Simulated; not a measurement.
Results of a calculation; reference values are marked as such.
Question: Ra IV, 85 electrons, occupied as [Hg] 6p5. Code: a radial shooting solver on a logarithmic mesh with Libxc functionals. Model: Dirac Kohn-Sham, PBEsol, spin-unpolarised, spherical densities, finite nucleus; open shells fill j = l - 1/2 first; Fermi nuclear charge, rms radius 5.7211 fm. Some entries of the table are withheld. Estimate them.

| orbital | occ. | eigenvalue (hartree) | r(max) (bohr) |
|---|---|---|---|
| 1s1/2 | 2 | -3817.911 | 0.008787 |
| 2s1/2 | 2 | -701.7367 | 0.05192 |
| 2p1/2 | 2 | -676.2743 | (1) |
| 2p3/2 | 4 | -563.3306 | (2) |
| 3s1/2 | 2 | -174.7037 | 0.1463 |
| 3p1/2 | 2 | -163.0200 | 0.1357 |
| 3p3/2 | 4 | -137.3140 | 0.1525 |
| 3d3/2 | 4 | -118.2930 | 0.1177 |
| 3d5/2 | 6 | -112.9597 | 0.1222 |
| 4s1/2 | 2 | -43.50778 | (3) |
| 4p1/2 | 2 | -38.29761 | 0.3229 |
| 4p3/2 | 4 | -31.74972 | 0.3562 |
| 4d3/2 | 4 | -23.30628 | 0.3450 |
| 4d5/2 | 6 | -22.08955 | 0.3548 |
| 4f5/2 | 6 | -11.03354 | 0.3058 |
| 4f7/2 | 8 | -10.73098 | 0.3101 |
| 5s1/2 | 2 | -9.74841 | 0.6898 |
| 5p1/2 | 2 | -7.80542 | 0.7139 |
| 5p3/2 | 4 | -6.36426 | 0.7867 |
| 5d3/2 | 4 | -3.53540 | 0.8676 |
| 5d5/2 | 6 | -3.33029 | 0.8928 |
| 6s1/2 | 2 | -2.13073 | 1.512 |
| 6p1/2 | 2 | (4) | 1.667 |
| 6p3/2 | 3 | (5) | 1.857 |

Answer: 
(1) 2p1/2 r(max) (bohr): 0.03743
(2) 2p3/2 r(max) (bohr): 0.04586
(3) 4s1/2 r(max) (bohr): 0.3266
(4) 6p1/2 eigenvalue (hartree): -1.59845
(5) 6p3/2 eigenvalue (hartree): -1.36853

Time and hardware: the calculation behind this took 0.23 s on one thread (processor not recorded).
